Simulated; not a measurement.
S, triplet.

Input for the program:
Input:
```yaml
crystal:
  periodic: [false, false, false]
  atoms:
    - {symbol: S, position_ang: [0.00000000, 0.00000000, 0.00000000]}
basis:
  gaussian:
    orbitals: STO-3G
hamiltonian:
  xc: hf
magnetization: {spin_polarized: true, initial_magnetization: 2}
```

Q: What is the computed total energy (HF/STO-3G)?

A: -393.1302 Eh

Q: Give the number of basis functions at the level HF/STO-3G.

A: 9

Q: What is the computed <S^2> (HF/STO-3G)?

A: 2.000
